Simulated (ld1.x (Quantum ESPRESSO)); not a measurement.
## Building the PAW potential for Li (Z = 3) (LDA (PZ), scalar-relativistic).

lithium (Li), PAW, made with ld1.x (Quantum ESPRESSO) 7.5 (LDA (PZ), scalar-relativistic). Core [He], reference 2s0.5 2p0.5. Waves: 2s (bound): rcut 2.95, rcutus 3.45 bohr; 2s channel at 0.15 Ry: rcut 2.95, rcutus 3.45 bohr; 2p (bound): rcut 4.20, rcutus 4.70 bohr; 2p channel at 0.4 Ry: rcut 4.20, rcutus 4.70 bohr; 3d channel at 0.25 Ry: rcut 4.30, rcutus 4.95 bohr. Local part: all-electron potential smoothed inside 3.25 bohr (lloc = -1). Core correction: a·sin(br)/r model core inside 3.40 bohr. Augmentation charge: BESSEL, radius 2.75 bohr.

Question: Does the generator finish with these settings?

Answer: Yes, a potential is produced and its reference levels are reproduced.

Question: Estimate the cutoffs (Ry, on a coarse ladder) from which the occupation-weighted sum of valence levels, in a spherical-Bessel basis at the reference potential, stays within 10 and 1 mRy of its value at 400 Ry.

Answer: 6 Ry and 6 Ry.

Question: Does the potential have ghost states?

Answer: No extra level below or beside the all-electron valence levels (s, p, d, f tested).

Question: Is the overlap operator S = 1 + Σ q|β⟩⟨β| positive definite (Bessel basis up to 400 Ry)?

Answer: Yes: its lowest eigenvalue is 0.58 (s channel).

Test run stopped at test 1 of 5 (negative rho).

The calculation behind this took 0.66 s (wall time) on one thread (processor not recorded).
